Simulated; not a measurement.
Relaxation of AlI2 (intended: SMILES [I][Al][I]; all coordinates scaled by 0.88). Method: B3LYP (VWN5)/def2-TZVP with def2 ECPs, unrestricted.

Input:
```yaml
crystal:
  periodic: [false, false, false]
  atoms:
    - { symbol: Al, position_ang: [0.0828, 0.0337, 0.0332] }
    - { symbol: I, position_ang: [-0.2039, 1.7651, -1.4221] }
    - { symbol: I, position_ang: [0.1211, -1.7988, 1.3889] }
basis:
  gaussian: { orbitals: def2-TZVP }
hamiltonian:
  xc: b3lyp5
magnetization:
  spin_polarized: true
  initial_magnetization: 1
relax:
  f_tol: 0.004
  max_steps: 150
  escape_saddle: false
```

Output:

```
[...]
integrals: 0.06 GiB planned
1081 factors; their error is unknown
mean field: 0.81 GiB planned
mean field evaluation 1: about -22798.4149 eV, gradient 9.0e0 eV
mean field evaluation 2: about -22798.5539 eV, gradient 9.2e0 eV
mean field evaluation 4: about -22798.8156 eV, gradient 5.8e-1 eV
mean field evaluation 8: about -22799.2622 eV, gradient 9.8e-2 eV
mean field evaluation 16: about -22799.2623 eV, gradient 3.4e-5 eV
mean field -22799.26228307 eV, -837.8574350077 hartree, gradient 1.5e-5 eV, S^2 0.753479; 1 other end points of the search recorded, 0 dependent functions left out
the calculation of the forces begins
reference -22799.26248205 eV, -837.8574423201 hartree; 32, 31 occupied and 105, 106 virtual orbitals, 1081 factors
relax step   1: F+E_penalty+E_count = -22799.26228307 eV  Δ(F+E_penalty+E_count) = +0.000e0 eV  max|allowed force component| = 3.296e0 eV/Å  Δτ_max = 0.0000 Å  (40 SCF iters, accepted)
these checks for a lower state are left out or cut short: starts, cluster_reference, orbital_swaps, neighbouring_geometries, increment
integrals: 0.06 GiB planned
1081 factors; their error is unknown
mean field: 0.81 GiB planned
mean field -22800.27079017 eV, -837.8944969601 hartree, gradient 1.1e-5 eV, S^2 0.754074; 0 other end points of the search recorded, 0 dependent functions left out
the calculation of the forces begins
reference -22800.27099428 eV, -837.8945044609 hartree; 32, 31 occupied and 105, 106 virtual orbitals, 1081 factors
relax step   2: F+E_penalty+E_count = -22800.27079017 eV  Δ(F+E_penalty+E_count) = -1.009e0 eV  max|allowed force component| = 7.736e-1 eV/Å  Δτ_max = 0.1942 Å  (41 SCF iters, accepted)
these checks for a lower state are left out or cut short: starts, cluster_reference, orbital_swaps, neighbouring_geometries, increment
integrals: 0.06 GiB planned
1081 factors; their error is unknown
mean field: 0.80 GiB planned
mean field evaluation 32: about -22799.8906 eV, gradient 7.3e0 eV
mean field -22800.50550596 eV, -837.9031226065 hartree, gradient 6.8e-6 eV, S^2 0.754451; 0 other end points of the search recorded, 0 dependent functions left out
the calculation of the forces begins
reference -22800.50571170 eV, -837.9031301672 hartree; 32, 31 occupied and 105, 106 virtual orbitals, 1081 factors
relax step   3: F+E_penalty+E_count = -22800.50550596 eV  Δ(F+E_penalty+E_count) = -2.347e-1 eV  max|allowed force component| = 3.930e-1 eV/Å  Δτ_max = 0.1991 Å  (38 SCF iters, accepted)
these checks for a lower state are left out or cut short: starts, cluster_reference, orbital_swaps, neighbouring_geometries, increment
integrals: 0.06 GiB planned
1081 factors; their error is unknown
mean field: 0.81 GiB planned
mean field -22800.65765016 eV, -837.9087138024 hartree, gradient 1.8e-5 eV, S^2 0.753989; 0 other end points of the search recorded, 0 dependent functions left out
the calculation of the forces begins
reference -22800.65785587 eV, -837.9087213623 hartree; 32, 31 occupied and 105, 106 virtual orbitals, 1081 factors
relax step   4: F+E_penalty+E_count = -22800.65765016 eV  Δ(F+E_penalty+E_count) = -1.521e-1 eV  max|allowed force component| = 3.005e-1 eV/Å  Δτ_max = 0.2000 Å  (39 SCF iters, accepted)
these checks for a lower state are left out or cut short: starts, cluster_reference, orbital_swaps, neighbouring_geometries, increment
integrals: 0.06 GiB planned
1081 factors; their error is unknown
mean field: 0.81 GiB planned
mean field -22800.74140050 eV, -837.9117915709 hartree, gradient 2.1e-5 eV, S^2 0.753581; 0 other end points of the search recorded, 0 dependent functions left out
the calculation of the forces begins
reference -22800.74160466 eV, -837.9117990734 hartree; 32, 31 occupied and 105, 106 virtual orbitals, 1081 factors
relax step   5: F+E_penalty+E_count = -22800.74140050 eV  Δ(F+E_penalty+E_count) = -8.375e-2 eV  max|allowed force component| = 2.760e-1 eV/Å  Δτ_max = 0.1912 Å  (39 SCF iters, accepted)
these checks for a lower state are left out or cut short: starts, cluster_reference, orbital_swaps, neighbouring_geometries, increment
integrals: 0.06 GiB planned
1081 factors; their error is unknown
mean field: 0.81 GiB planned
mean field evaluation 64: about -22800.7525 eV, gradient 8.3e-6 eV
mean field -22800.75251137 eV, -837.9121998877 hartree, gradient 8.2e-6 eV, S^2 0.753392; 0 other end points of the search recorded, 0 dependent functions left out
the calculation of the forces begins
reference -22800.75271439 eV, -837.9122073486 hartree; 32, 31 occupied and 105, 106 virtual orbitals, 1081 factors
relax step   6: F+E_penalty+E_count = -22800.75251137 eV  Δ(F+E_penalty+E_count) = -1.111e-2 eV  max|allowed force component| = 1.883e-1 eV/Å  Δτ_max = 0.0580 Å  (34 SCF iters, accepted)
these checks for a lower state are left out or cut short: starts, cluster_reference, orbital_swaps, neighbouring_geometries, increment
integrals: 0.06 GiB planned
1081 factors; their error is unknown
mean field: 0.81 GiB planned
mean field -22800.75754254 eV, -837.9123847798 hartree, gradient 2.0e-5 eV, S^2 0.753208; 0 other end points of the search recorded, 0 dependent functions left out
the calculation of the forces begins
reference -22800.75774498 eV, -837.9123922192 hartree; 32, 31 occupied and 105, 106 virtual orbitals, 1081 factors
relax step   7: F+E_penalty+E_count = -22800.75754254 eV  Δ(F+E_penalty+E_count) = -5.031e-3 eV  max|allowed force component| = 1.236e-2 eV/Å  Δτ_max = 0.0227 Å  (34 SCF iters, accepted)
these checks for a lower state are left out or cut short: starts, cluster_reference, orbital_swaps, neighbouring_geometries, increment
integrals: 0.06 GiB planned
1081 factors; their error is unknown
mean field: 0.81 GiB planned
mean field -22800.75760001 eV, -837.9123868919 hartree, gradient 1.7e-5 eV, S^2 0.753207; 0 other end points of the search recorded, 0 dependent functions left out
the calculation of the forces begins
reference -22800.75780240 eV, -837.9123943294 hartree; 32, 31 occupied and 105, 106 virtual orbitals, 1081 factors
relax step   8: F+E_penalty+E_count = -22800.75760001 eV  Δ(F+E_penalty+E_count) = -5.747e-5 eV  max|allowed force component| = 2.798e-4 eV/Å  Δτ_max = 0.0052 Å  (36 SCF iters, accepted)
integrals: 0.06 GiB planned
1081 factors; their error is unknown
mean field: 0.81 GiB planned
mean field evaluation 96: about -22800.3042 eV, gradient 1.1e-1 eV
mean field -22800.75760001 eV, -837.9123868919 hartree, gradient 1.7e-5 eV, S^2 0.753207; 1 other end points of the search recorded, 0 dependent functions left out
the calculation of the forces begins
reference -22800.75780240 eV, -837.9123943294 hartree; 32, 31 occupied and 105, 106 virtual orbitals, 1081 factors
Total energy: -22800.75780240 eV, -837.9123943294 hartree
Atom 0 at     0.714270     0.290913     0.286252 Å, force    -0.000053    -0.000022    -0.000021 eV/Å
Atom 1 at    -0.514030     1.575057    -1.500166 Å, force     0.000051    -0.000258     0.000223 eV/Å
Atom 2 at    -0.200241    -1.865970     1.213915 Å, force     0.000002     0.000280    -0.000201 eV/Å
Dipole moment:     0.210039     0.085546     0.084175 e Å
```

Vibrations at the relaxed geometry, end of the output:

```
these checks for a lower state are left out or cut short: stability, starts, cluster_reference, orbital_swaps, neighbouring_geometries, increment
integrals: 0.06 GiB planned
1081 factors; their error is unknown
mean field: 0.81 GiB planned
mean field evaluation 64: about -22800.7576 eV, gradient 1.8e-6 eV
mean field -22800.75759545 eV, -837.9123867242 hartree, gradient 1.8e-6 eV, S^2 0.753211; 0 other end points of the search recorded, 0 dependent functions left out
the calculation of the forces begins
reference -22800.75779785 eV, -837.9123941621 hartree; 32, 31 occupied and 105, 106 virtual orbitals, 1081 factors
Total energy: -22800.75780240 eV, -837.9123943294 hartree
Atom 0 at     0.714270     0.290913     0.286252 Å, force    -0.000054    -0.000022    -0.000022 eV/Å
Atom 1 at    -0.514030     1.575057    -1.500166 Å, force     0.000052    -0.000258     0.000223 eV/Å
Atom 2 at    -0.200241    -1.865970     1.213915 Å, force     0.000003     0.000280    -0.000202 eV/Å
Dipole moment:     0.210039     0.085546     0.084175 e Å
Vibrations: 65.66 261.49 374.23 cm⁻¹, zero-point energy 0.043480 eV
```

Outcome: the intended bonds are there; minimum. Spin–orbit coupling is left out, which matters for heavy atoms. <S²> = 0.75. Bonds are judged by distance (1.2 times the sum of covalent radii, 1.32 for bridging hydrogen, 1.5 where pieces are held stiffly; atoms across a flat four-ring of two O, N, S or halogen bridges, and doubly bridged s-block atoms, are not joined).
